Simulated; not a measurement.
Values are calculated unless marked as measured or tabulated.
Ionisation ladder of thulium, from Tm I to Tm XXII. Each ion is in the ground configuration listed by NIST, and IE = E(next ion) - E(this ion). Level of theory: scalar-relativistic Kohn-Sham, PBE, spin-unpolarised, spherical densities, point nucleus (a radial shooting solver on a logarithmic mesh with Libxc functionals).

species            configuration  E (hartree)  IE, Delta-SCF (eV)  -e(HOMO) (eV)  HOMO  <r> HOMO (bohr)  IE, NIST (eV)       kind  error (eV)
Tm I               [Xe] 4f13 6s2  -13567.4694               6.457          3.095    4f            0.811          6.184       exp.      +0.273
Tm II              [Xe] 4f13 6s1  -13567.2321              12.099          9.166    6s             3.59          12.07  semi-emp.      +0.034
Tm III                 [Xe] 4f13  -13566.7875              26.421         17.554    4f            0.799          23.66  semi-emp.      +2.761
Tm IV                  [Xe] 4f12  -13565.8165              46.059         35.740    4f            0.749          42.41  semi-emp.      +3.649
Tm V                   [Xe] 4f11  -13564.1239              80.300         56.704    4f            0.712              -                      -
Tm VI     [Kr] 4d10 4f11 5s2 5p5  -13561.1729              96.261         74.068    4f            0.702             98     theory      -1.739
Tm VII    [Kr] 4d10 4f11 5s2 5p4  -13557.6354              112.74         92.197    4f            0.693            116     theory        -3.3
Tm VIII   [Kr] 4d10 4f11 5s2 5p3  -13553.4924              129.68         111.04    4f            0.685            133     theory        -3.3
Tm IX     [Kr] 4d10 4f11 5s2 5p2  -13548.7270              147.04         130.54    4f            0.677            160     theory       -13.0
Tm X      [Kr] 4d10 4f11 5s2 5p1  -13543.3235              164.78         150.66    4f            0.669            180     theory       -15.2
Tm XI         [Kr] 4d10 4f11 5s2  -13537.2679              185.83         171.39    4f            0.661            205     theory       -19.2
Tm XII        [Kr] 4d10 4f10 5s2  -13530.4387              215.78         200.52    4f            0.640            239     theory       -23.2
Tm XIII        [Kr] 4d10 4f9 5s2  -13522.5089              264.30         231.28    4f            0.621            274     theory        -9.7
Tm XIV         [Kr] 4d10 4f9 5s1  -13512.7960              285.53         255.59    4f            0.614            295     theory        -9.5
Tm XV              [Kr] 4d10 4f9  -13502.3031              297.21         280.41    4f            0.608            317     theory       -19.8
Tm XVI             [Kr] 4d10 4f8  -13491.3809              331.75         314.24    4f            0.592            352     theory       -20.3
Tm XVII            [Kr] 4d10 4f7  -13479.1894              367.66         349.48    4f            0.577            387     theory       -19.3
Tm XVIII           [Kr] 4d10 4f6  -13465.6780              404.91         386.08    4f            0.564            424     theory       -19.1
Tm XIX             [Kr] 4d10 4f5  -13450.7977              443.46         423.99    4f            0.551            460     theory       -16.5
Tm XX              [Kr] 4d10 4f4  -13434.5009              483.26         463.17    4f            0.540            496     theory       -12.7
Tm XXI             [Kr] 4d10 4f3  -13416.7415              524.28         503.59    4f            0.529            530     theory        -5.7
Tm XXII            [Kr] 4d10 4f2  -13397.4746              566.50         545.23    4f            0.519            570     theory        -3.5

Reference values: NIST Atomic Spectra Database (exp. = measured, semi-emp. = semi-empirical, theory = theoretical value adopted there). Errors are taken from the NIST values before rounding. The ionisation energy per charge of the ion left behind rises most, in proportion, at Tm III ([Xe] 4f13), from 6.049 to 8.807 eV. Against the entries that are not theoretical the mean signed error is +6.2 % and the largest +11.7 %. Spin polarisation and multiplet splitting are left out, so open shells lie too high by an amount that depends on their filling. Spin-orbit splitting is averaged out at the scalar-relativistic level.

Beside tabulated values, note that spin-unpolarised runs miss the spin-polarisation part of the exchange energy of open shells. No tabulated value is given for the 4+ ions of Nd, Pm and Eu to Yb, where it belongs to another shell than the one emptied here.

Timing: 23 timed runs behind this took 0.12 to 0.42 s of wall time each (median 0.15 s), on one thread (processor not recorded).
